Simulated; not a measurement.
In6+, 43 electrons, occupied as [Kr] 4d(3/2: 4, 5/2: 3). All-electron calculation, Dirac Kohn-Sham, BLYP, spin-unpolarised, spherical densities, finite nucleus; Fermi nuclear charge, rms radius 4.6156 fm. Program: a radial shooting solver on a logarithmic mesh with Libxc functionals.

X-ray form factor f0, the Fourier transform of the density (f0(0) = 43):

| sin(theta)/lambda (1/angstrom) | f0 (electrons) |
|---|---|
| 0.05 | 42.665 |
| 0.1 | 41.693 |
| 0.15 | 40.177 |
| 0.2 | 38.252 |
| 0.25 | 36.071 |
| 0.3 | 33.783 |
| 0.4 | 29.359 |
| 0.5 | 25.608 |
| 0.6 | 22.686 |
| 0.8 | 18.739 |
| 1 | 16.005 |
| 1.25 | 13.064 |
| 1.5 | 10.505 |
| 2 | 7.121 |

Timing: the calculation behind this took 0.1 s of wall time on one thread (processor not recorded).
